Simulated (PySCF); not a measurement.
Al(F)(Cl)2(OH2) (AlCl2FH2O), SMILES O.[Cl][Al]([F])[Cl] (of its parts, which are bonded in the computed structure), neutral, multiplicity 1. Atoms are numbered in the order given.

```xyz
7

Al     0.2644    -0.0915    -0.0569
F      1.7467    -0.8730    -0.0575
Cl    -0.2505     0.9755     1.6919
Cl    -0.4537     0.6098    -1.8925
O     -0.7354    -1.7236     0.3752
H     -1.1796    -1.6384     1.2346
H     -0.1235    -2.4759     0.4303
```

Geometry: ωB97X-D3(BJ)/def2-SVP.

Level of theory: PySCF with IEF-PCM-B3LYP/def2-SVP.

The values are the electrostatic part of the solvation free energy, E(continuum) − E(gas) at the gas-phase geometry, in a cavity of scaled van der Waals radii (PySCF's table); cavitation and dispersion terms are not included. A continuum can't describe solvent molecules that bind to the metal. In vacuum the orbital gap is 7.47 eV. The dipole moment in vacuum is 5.16 D.

| solvent | ε | ΔG(elec) (kcal/mol) | dipole (D) | gap (eV) |
|---|---|---|---|---|
| water | 78.36 | -15.3 | 6.06 | 8.63 |
| n-hexane | 1.88 | -5.7 | 5.50 | 8.02 |
| ethanol | 24.85 | -14.6 | 6.02 | 8.61 |
